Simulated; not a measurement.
Reactions of AlFGeH₄, SMILES `[F][GeH2][AlH2]`.

Calculated with an electronic-structure code (gas phase, PBE0-D4/def2-TZVP geometries, no zero-point term in ΔE). CBS: MP2 limit from def2 TZ/QZ plus the TZ coupled-cluster correction, frozen cores. This one scheme is used for every species. Functionals use def2-TZVPP. def2 core potentials past Kr. For Ga, Ge, Sn outer-core shells are correlated without core-valence functions, which leaves a few kJ/mol of doubt a bond. Scalar relativity is left out up to krypton. Each species was taken in one conformer, which may not be the lowest. Close contacts that the SMILES don't draw, and that count in the energies: Al···F 2.07 Å in `CC(F)[BH][AlH2]`; Al···N 2.15 Å in `NC(F)[B](F)[AlH2]`.

```tsv
reaction	ωB97X-V (eV)
`[F][GeH2][AlH2]` + `CBC(C)F` → `[CH3][GeH2][F]` + `CC(F)[BH][AlH2]`	0.40
`[F][GeH2][AlH2]` + `CB(F)C(N)F` → `NC(F)[B](F)[AlH2]` + `[CH3][GeH2][F]`	0.31
`[F][GeH2][AlH2]` + `BCO[SiH3]` → `BCO[SiH2][AlH2]` + `[F][GeH3]`	0.33
`[F][GeH2][AlH2]` + `C=CC` → `C=[C](C)[GeH2][F]` + `[AlH3]`	0.30
`[F][GeH2][AlH2]` + `N[Si]1(Cl)CO1` → `[AlH2][NH][Si]1(Cl)CO1` + `[F][GeH3]`	-0.88
`[F][GeH2][AlH2]` + `[AlH2][O][GaH2]` → `[F][GeH2][GaH2]` + `[AlH2][O][AlH2]`	-0.93
`[F][GeH2][AlH2]` + `[NH2][Zn][CH2]C=O` → `O=[CH][GeH2][AlH2]` + `[NH2][Zn][CH2]F`	1.98
`[F][GeH2][AlH2]` + `C[S][GeH2][OH]` → `C[S][AlH2]` + `[OH][GeH2][GeH2][F]`	-0.64
`[F][GeH2][AlH2]` + `OB[SiH3]` → `OB[SiH2][AlH2]` + `[F][GeH3]`	0.09
`[F][GeH2][AlH2]` + `[CH3][SnH2][CH3]` → `[CH3][SnH2][CH2][AlH2]` + `[F][GeH3]`	0.08
```

Q: Give the CCSD(T)/CBS values in the same order. (Best estimate.)

A: The calculation gave: 0.37, 0.28, 0.36, 0.29, -0.90, -0.95, 1.97, -0.64, 0.10, 0.04 eV.

Largest T1 diagnostic: 0.016, for `[NH2][Zn][CH2]C=O`.

Wall times of runs on species here (4 to 13 atoms): PBE0-D4/def2-TZVPP single point (27 runs), 0.35 to 5.5 s each on 2 to 4 threads; CCSD(T)/def2-TZVPP single point (25 runs), 0.85 s to 5.8 min each on 2 to 4 threads, plus one NVIDIA H100 GPU for 2 of the runs. They ran on various AMD EPYC, Arm Neoverse and Intel Xeon processors (where recorded). Some hosts and some GPUs were shared with other jobs. The program was a development build.
